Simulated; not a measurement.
Reactions of `C[Se]C(O)F`.

Gas-phase electronic energies from the program, PBE0-D4/def2-TZVP geometries. CCSD(T)/CBS adds triple-zeta CCSD(T) − MP2 to the extrapolated MP2 energy (def2 sets, frozen cores). This one scheme is used for every species. Functionals use def2-TZVPP. def2 core potentials past Kr. For Br, Ge, Se, Sn, Te outer-core shells are correlated without core-valence functions, which leaves a few kJ/mol of doubt a bond. Scalar relativity is left out up to krypton. Each species was taken in one conformer, which may not be the lowest.

```
                                                     reaction  ωB97M-V (kcal/mol)  PBE-D4 (kcal/mol)  MP2/CBS(def2) (kcal/mol)  CCSD(T)/CBS(def2) (kcal/mol)
                    `C[Se]C(O)F` + CH₃NH₂ → `C[Se]CN` + `OCF`                -4.1               -5.2                      -5.4                          -4.8
`C[Se]C(O)F` + `C[O][Ge][OH]` → `C[O][Ge][O]C` + `OC(F)[SeH]`                11.4               10.4                      13.9                          12.2
       `C[Se]C(O)F` + `O[SiH2]F` → `OC(F)O[SiH2]F` + `C[SeH]`                -5.0               -3.0                      -1.7                          -3.4
                      `C[Se]C(O)F` + `BF` → `C[Se]BF` + `OCF`               -28.5              -30.0                     -29.6                         -29.4
              `C[Se]C(O)F` + `[SnH4]` → `C[Se][SnH3]` + `OCF`               -26.9              -26.7                     -31.4                         -29.9
       `C[Se]C(O)F` + `OB(Br)Br` → `COB(Br)Br` + `OC(F)[SeH]`                 9.9                9.2                      11.7                          10.3
                `C[Se]C(O)F` + H₂Te → `OC(F)[TeH]` + `C[SeH]`                 0.7               -1.1                      -0.6                          -0.3
```

Largest T1 diagnostic: 0.015, for `C[O][Ge][OH]`.

Wall-clock times of runs on species here (3 to 11 atoms): PBE-D4/def2-TZVPP single point (18 runs), 0.3 to 9 s each; B97M-V/def2-TZVPP single point (14 runs), 0.9 to 29 s each; PBE0-D4/def2-TZVP relaxation (18 runs), 1.4 s to 2 min each; PBE0-D4/def2-TZVP vibrational analysis (14 runs), 1.5 s to 5.5 min each. They ran on 2 to 4 threads of various AMD EPYC, Arm Neoverse and Intel Xeon processors (where recorded). Some hosts were shared with other jobs. The program was a development build.
